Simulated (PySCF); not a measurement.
# Match the barriers

Saddle point of C2H8AlN, singlet (C₂H₈AlN ([CH3][Al]([CH3])[NH2]) → CH₄AlN ([CH3][Al][NH]) + CH₄; bonds formed: C2–H4; bonds broken: Al1–C2, N3–H4), PBE0-D4/def2-TZVP structure:

```
atom    x (Å)    y (Å)    z (Å)
 Al1  -0.1715  -0.6315  -0.2624
  C2   0.4663   0.7325   1.3283
  N3  -0.0893  -1.8900   0.8545
  H4   0.2858  -0.5432   1.4421
  C5  -0.4468   0.3306  -1.9281
  H6  -0.3881   1.4062   1.2086
  H7   1.3252   1.1230   0.7732
  H8   0.7421   0.7804   2.3850
  H9  -0.2143  -2.8770   0.9979
 H10  -1.2094   1.1066  -1.8197
 H11  -0.7734  -0.3544  -2.7142
 H12   0.4733   0.8166  -2.2653
```

Computed with PySCF 2.14 with density fitting (its default auxiliary sets; JK sets also for MP2 and CCSD(T)) (basis: def2-TZVPP, with def2-QZVPP for the basis limit); correlated methods freeze the cores. B3LYP uses VWN-RPA correlation. Extrapolation: Hartree–Fock as exp(−7.88 √X), correlation as X^−2.97. Four methods, as single points on the PBE0-D4 structures, gave these electronic barriers from the start structure: 2.660, 3.148, 3.213, 3.929 eV.

**Question.** The methods were, in alphabetical order, B3LYP-D4, CCSD(T), HF, SPW92. Which gave which? (Judge from chemistry; the calculation decides.)

**Answer.** By the calculation: SPW92 2.660; B3LYP-D4 3.148; CCSD(T) 3.213; HF 3.929 eV. For comparison, CCSD(T) at an estimated basis limit (MP2 extrapolated from triple and quadruple zeta, plus CCSD(T) − MP2 in triple zeta) gives 3.179 eV.

The T1 diagnostic stays at or below 0.020.

Labels in which every atom is bracketed show which atoms are joined, not bond orders.

For scale, one of the runs: CCSD(T)/def2-TZVPP, 247 basis functions, launched by `OMP_NUM_THREADS=4 python run.py`. Time: 23 min of wall clock on 4 CPU threads of an Intel Xeon; the host was shared. Peak host memory: 4.7 GiB.
